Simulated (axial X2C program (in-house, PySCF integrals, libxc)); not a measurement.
# Nuclear properties of BhCl⁺

Computed with an in-house all-electron X2C program for linear molecules (integrals from PySCF): two-component X2C with atomic mean-field Coulomb and Gaunt terms, Gaussian nuclei, basis Bh dyall-cv3z, Cl dyall-av3z with contracted cores.

R = 2.171 Å (near the PBE0 minimum at charge 1 of the determinant lowest at the starting distance; the state shown can have its own minimum elsewhere).

Input and command:
```json
{"zs": [107, 17], "q": 1, "bas": ["dyall-cv3z", "dyall-av3z"], "r0": 2.4, "levels": ["PBE0", "HF", "r2SCAN", "B3LYP", "BP86"], "nst": 3}
```
```bash
python soeom.py task.json out
```

Keys: zs atomic numbers; q charge; bas basis sets; r0 starting distance in Å; levels methods; nst determinants followed.

Determinant lowest in the PBE0 search, Ω = 5/2 (⟨Sz⟩ = 2.21, ⟨Lz⟩ = 0.29 at PBE0), spin on the atoms Bh 2.14, Cl 0.07:

| level | Eeff magnitude (GV/cm) | Ws magnitude Bh (kHz) | A∥/gI Bh (MHz) | qzz Bh (a.u.) | A∥/gI Cl (MHz) | qzz Cl (a.u.) |
| --- | --- | --- | --- | --- | --- | --- |
| PBE0 | 329 | 296 | 11400 | 2.81 | -1.38 | 2.17 |
| HF | 373 | 336 | 12100 | -3.57 | 1.82 | 2.10 |
| r2SCAN | 280 | 253 | 12500 | 0.60 | 4.63 | 2.14 |
| B3LYP | 387 | 348 | 9540 | 7.94 | -1.01 | 2.07 |
| BP86 | 332 | 298 | 10500 | 6.26 | -4.98 | 2.08 |

Eeff is the effective electric field on the electron electric dipole moment in this Ω state and Ws the scalar–pseudoscalar constant of the nucleus named (defined with the proton number Z and per Ω); A∥ (defined per Ω) follows by multiplying with gI = μI/(I μN); qzz is the electric field gradient, eQq0 = 234.96 MHz × Q/barn × qzz. The operators were transformed with the bare-nucleus X2C matrices; with these basis sets, hyperfine constants and field gradients can be off by tens of per cent, and where levels differ in sign neither size nor sign is settled.

Question: With Q(35Cl) = -0.08112 barn (Q from Pyykkö, Mol. Phys. 2018), turn the PBE0 values of the first state into constants in MHz.

Answer: eQq0(35Cl) = 234.96 × (-0.08112) × (2.17) = -41.4 MHz.

Each state is one determinant with collinear spin, which with several unpaired electrons need not be a pure state. Unrestricted Hartree–Fock can overshoot spin polarisation at the nuclei. This is the top spin component of a Σ state; components of lower Ω are not single determinants and can lie lower. With several open shells hyperfine constants can be off by a factor of several. States lie within half an eV, so the first need not be the ground state. Further determinants of the search, some of them spin-mixed, are not shown. Where a field gradient or hyperfine factor spreads by more than a factor of two over the levels, a constant derived from it is not to be relied on.

Cost: the run behind this (2 atoms in its input) needed 9.4 s on one thread of Arm Neoverse V2. The host was shared with other jobs, which can slow a run.
